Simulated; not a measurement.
Steps of a relaxation of `BOC(F)B[SiH3]` with RKS PBE-D4/def2-SVP.

```sh
$ dft run in.yaml --threads 4 --pin off --events-out ev --progress --plain --max-ram 10444MiB
```

```yaml
crystal:
  periodic: [false, false, false]
  atoms:
    - {symbol: B, position_ang: [-1.935200, -1.706800, 0.475500]}
    - {symbol: O, position_ang: [-1.026100, -0.784900, -0.223900]}
    - {symbol: C, position_ang: [-0.564300, 0.171800, 0.680000]}
    - {symbol: F, position_ang: [0.348800, -0.424700, 1.643300]}
    - {symbol: B, position_ang: [0.345300, 1.228800, -0.115200]}
    - {symbol: Si, position_ang: [1.922700, 0.701800, -1.088300]}
    - {symbol: H, position_ang: [-1.584400, -2.656300, 0.981400]}
    - {symbol: H, position_ang: [-3.094100, -1.369700, 0.469600]}
    - {symbol: H, position_ang: [-1.351300, 0.749300, 1.237100]}
    - {symbol: H, position_ang: [0.040000, 2.378500, -0.059800]}
    - {symbol: H, position_ang: [1.745600, 1.034700, -2.484500]}
    - {symbol: H, position_ang: [2.119600, -0.759900, -0.939200]}
    - {symbol: H, position_ang: [3.053900, 1.402600, -0.561300]}
basis:
  gaussian: {orbitals: def2-SVP}
hamiltonian: {xc: pbe, dispersion: d4}
relax: {f_tol: 0.03, max_steps: 200}
```

Positions (Å) and forces (eV/Å) along the path, 12 of 24 steps:

```xyz
13
step=1 energy=-15122.6348 eV
B    -1.935   -1.707    0.475    0.116    3.097   -2.070
O    -1.026   -0.785   -0.224   -1.098   -1.333    1.795
C    -0.564    0.172    0.680    1.106    0.669   -0.466
F     0.349   -0.425    1.643   -0.809    0.466   -0.440
B     0.345    1.229   -0.115   -0.857   -0.132    0.671
Si    1.923    0.702   -1.088   -0.209   -1.378    0.088
H    -1.584   -2.656    0.981    0.977   -1.906    0.836
H    -3.094   -1.370    0.470   -0.290    0.043    0.046
H    -1.351    0.749    1.237   -0.126   -0.859    0.305
H     0.040    2.378   -0.060   -0.251    0.653    0.051
H     1.746    1.035   -2.485   -0.072    0.313   -1.184
H     2.120   -0.760   -0.939    0.265   -0.400   -0.115
H     3.054    1.403   -0.561    1.248    0.769    0.484
13
step=3 energy=-15123.2642 eV
B    -1.932   -1.705    0.388    0.056    0.583    0.672
O    -0.954   -0.835   -0.103   -0.139   -0.634    0.455
C    -0.599    0.239    0.718   -0.322    0.260    0.319
F     0.283   -0.222    1.746   -0.112    0.125   -0.341
B     0.291    1.285   -0.096   -0.021   -0.012    0.060
Si    1.930    0.625   -1.088    0.111    0.106   -0.083
H    -1.572   -2.827    0.753   -0.319    0.108   -0.624
H    -3.064   -1.221    0.637    0.558   -0.372   -0.186
H    -1.498    0.613    1.296    0.321   -0.037   -0.391
H    -0.015    2.469   -0.085    0.082   -0.114   -0.013
H     1.774    1.007   -2.551   -0.005   -0.043    0.125
H     2.231   -0.851   -1.013   -0.076    0.112    0.033
H     3.145    1.390   -0.588   -0.134   -0.081   -0.028
13
step=5 energy=-15123.6117 eV
B    -1.891   -1.732    0.434   -0.288   -0.648    0.174
O    -0.844   -0.938    0.049    0.065    0.045    0.534
C    -0.617    0.280    0.732   -0.123   -0.123    0.086
F     0.234   -0.018    1.832   -0.102    0.220   -0.276
B     0.292    1.287   -0.104    0.117    0.031   -0.047
Si    1.927    0.618   -1.098    0.019    0.092   -0.007
H    -1.695   -2.980    0.415   -0.308    0.939   -0.280
H    -2.955   -1.195    0.818    0.568   -0.314   -0.044
H    -1.566    0.662    1.194    0.146   -0.113   -0.247
H     0.025    2.478   -0.091    0.040   -0.090    0.032
H     1.765    0.997   -2.559    0.004   -0.029    0.096
H     2.197   -0.860   -1.014   -0.029    0.045    0.015
H     3.148    1.366   -0.593   -0.108   -0.056   -0.036
13
step=6 energy=-15123.7607 eV
B    -1.869   -1.762    0.432    0.123   -0.286    0.226
O    -0.779   -0.989    0.140   -0.003    0.186    0.115
C    -0.610    0.296    0.715   -0.525   -0.201    0.189
F     0.198    0.117    1.857    0.129    0.208   -0.057
B     0.306    1.313   -0.101    0.002   -0.255   -0.130
Si    1.907    0.602   -1.093    0.128    0.125   -0.022
H    -1.737   -2.983    0.220   -0.243    0.694   -0.094
H    -2.861   -1.226    0.950    0.286   -0.257   -0.173
H    -1.595    0.670    1.093    0.081   -0.089   -0.127
H     0.050    2.504   -0.065    0.031   -0.074    0.079
H     1.743    0.979   -2.551    0.013   -0.030    0.038
H     2.130   -0.881   -0.992   -0.009    0.023    0.001
H     3.137    1.326   -0.590   -0.013   -0.046   -0.046
13
step=8 energy=-15123.8359 eV rejected
B    -1.819   -1.788    0.475   -0.797   -0.482   -0.270
O    -0.730   -1.031    0.266    0.708    0.823   -0.001
C    -0.656    0.311    0.712    0.092   -0.378    0.222
F     0.209    0.340    1.858   -0.190    0.060   -0.290
B     0.296    1.285   -0.103   -0.060    0.000    0.030
Si    1.901    0.588   -1.100    0.079   -0.013   -0.009
H    -1.798   -2.921    0.000    0.027    0.226    0.255
H    -2.802   -1.289    1.012    0.086   -0.129    0.058
H    -1.663    0.647    1.052    0.069   -0.009   -0.008
H     0.091    2.483    0.007    0.004   -0.096    0.014
H     1.740    0.942   -2.562   -0.018    0.005    0.018
H     2.110   -0.895   -0.991    0.006   -0.007   -0.004
H     3.141    1.294   -0.611   -0.005   -0.001   -0.014
13
step=9 energy=-15123.8563 eV
B    -1.849   -1.780    0.449    0.057   -0.115    0.010
O    -0.746   -1.010    0.228   -0.048    0.050    0.102
C    -0.660    0.309    0.708   -0.089   -0.124   -0.175
F     0.220    0.323    1.826    0.043   -0.021    0.094
B     0.295    1.284   -0.101   -0.019    0.040   -0.035
Si    1.906    0.588   -1.093    0.042    0.018    0.004
H    -1.796   -2.933    0.053   -0.014    0.160    0.007
H    -2.820   -1.303    1.021    0.043   -0.006   -0.031
H    -1.658    0.639    1.071    0.026    0.064   -0.002
H     0.110    2.482    0.005   -0.022   -0.049    0.031
H     1.739    0.945   -2.553   -0.017   -0.005    0.004
H     2.141   -0.892   -0.989   -0.007   -0.004    0.000
H     3.138    1.313   -0.610    0.004   -0.007   -0.008
13
step=11 energy=-15123.8603 eV
B    -1.848   -1.785    0.454   -0.010   -0.012    0.013
O    -0.747   -1.012    0.240    0.024    0.029    0.007
C    -0.663    0.307    0.702   -0.021   -0.042   -0.014
F     0.211    0.331    1.831   -0.008    0.006   -0.004
B     0.299    1.278   -0.100    0.039    0.016    0.005
Si    1.915    0.589   -1.091   -0.021    0.001    0.001
H    -1.796   -2.923    0.036   -0.004    0.000   -0.006
H    -2.818   -1.313    1.026    0.001    0.006   -0.001
H    -1.659    0.656    1.057    0.001    0.006   -0.002
H     0.109    2.473    0.018   -0.018   -0.004    0.011
H     1.723    0.939   -2.550    0.006    0.000   -0.002
H     2.143   -0.892   -0.987    0.011    0.004    0.004
H     3.150    1.317   -0.621   -0.001   -0.011   -0.012
13
step=15 energy=-15123.8623 eV
B    -1.848   -1.779    0.428   -0.002   -0.011   -0.017
O    -0.742   -1.010    0.234    0.010    0.036    0.023
C    -0.666    0.307    0.702    0.029   -0.009   -0.003
F     0.180    0.324    1.856   -0.005   -0.006   -0.010
B     0.328    1.280   -0.056    0.014    0.004    0.011
Si    1.923    0.589   -1.078    0.003    0.008   -0.038
H    -1.792   -2.917    0.012   -0.006   -0.008   -0.003
H    -2.827   -1.302    0.980   -0.007    0.002    0.012
H    -1.667    0.661    1.032   -0.017   -0.006   -0.008
H     0.147    2.473    0.096   -0.006    0.007    0.002
H     1.616    0.841   -2.542    0.020   -0.011    0.048
H     2.200   -0.879   -0.905    0.008    0.028    0.002
H     3.168    1.377   -0.744   -0.041   -0.034   -0.018
13
step=16 energy=-15123.8628 eV
B    -1.848   -1.777    0.420    0.008   -0.013    0.005
O    -0.739   -1.008    0.232    0.001    0.022    0.009
C    -0.666    0.308    0.704    0.029    0.000    0.004
F     0.174    0.321    1.862   -0.008   -0.005   -0.012
B     0.334    1.283   -0.045    0.008    0.011    0.006
Si    1.922    0.590   -1.076    0.023    0.004   -0.049
H    -1.790   -2.914    0.002   -0.006   -0.004   -0.009
H    -2.827   -1.301    0.971   -0.008    0.003    0.002
H    -1.669    0.662    1.028   -0.012   -0.005   -0.005
H     0.155    2.474    0.113   -0.004    0.003    0.002
H     1.594    0.814   -2.540    0.018   -0.010    0.061
H     2.212   -0.874   -0.883    0.003    0.026    0.001
H     3.169    1.387   -0.774   -0.052   -0.032   -0.015
13
step=17 energy=-15123.8634 eV
B    -1.844   -1.773    0.406   -0.002    0.013   -0.021
O    -0.734   -1.002    0.230   -0.009   -0.018   -0.005
C    -0.664    0.311    0.708    0.014    0.018    0.026
F     0.167    0.317    1.874   -0.013   -0.001   -0.010
B     0.344    1.288   -0.026   -0.010    0.007   -0.007
Si    1.919    0.586   -1.071    0.057    0.021   -0.061
H    -1.789   -2.906   -0.024    0.005   -0.002    0.004
H    -2.827   -1.298    0.952    0.003   -0.004    0.007
H    -1.670    0.663    1.024    0.004   -0.002    0.003
H     0.169    2.479    0.145    0.003   -0.008   -0.001
H     1.551    0.757   -2.535    0.018   -0.014    0.084
H     2.237   -0.866   -0.837   -0.008    0.034   -0.004
H     3.163    1.410   -0.830   -0.062   -0.042   -0.015
13
step=21 energy=-15123.8654 eV
B    -1.841   -1.752    0.348   -0.005    0.010   -0.025
O    -0.727   -0.981    0.208    0.007    0.008    0.009
C    -0.651    0.317    0.730    0.011   -0.019    0.020
F     0.174    0.282    1.897   -0.016   -0.006   -0.012
B     0.358    1.307    0.013    0.018    0.007   -0.006
Si    1.910    0.582   -1.053    0.042   -0.022   -0.066
H    -1.786   -2.868   -0.125    0.000    0.003    0.012
H    -2.826   -1.295    0.906    0.005   -0.004    0.007
H    -1.657    0.663    1.055   -0.005    0.002   -0.005
H     0.193    2.495    0.205   -0.006    0.001    0.002
H     1.435    0.557   -2.495    0.026    0.001    0.078
H     2.313   -0.820   -0.676   -0.015    0.059   -0.013
H     3.125    1.477   -0.999   -0.063   -0.042   -0.001
13
step=24 energy=-15123.8667 eV
B    -1.839   -1.736    0.315    0.006   -0.001    0.001
O    -0.716   -0.973    0.201   -0.010   -0.013   -0.005
C    -0.639    0.316    0.746    0.007    0.018    0.013
F     0.165    0.255    1.922   -0.006   -0.003   -0.005
B     0.372    1.312    0.038   -0.006    0.004   -0.001
Si    1.905    0.580   -1.051   -0.005    0.001    0.000
H    -1.790   -2.845   -0.173    0.003    0.000   -0.001
H    -2.824   -1.279    0.872   -0.002    0.001   -0.002
H    -1.649    0.662    1.058    0.002   -0.001    0.001
H     0.208    2.498    0.248    0.005   -0.005   -0.001
H     1.374    0.438   -2.462    0.008    0.001    0.008
H     2.368   -0.776   -0.594    0.001    0.005   -0.004
H     3.086    1.513   -1.104   -0.004   -0.008   -0.005
```

It took 41 s on 4 threads of an Arm Neoverse V1 on a shared host, with 0.19 GiB of host memory at the peak.
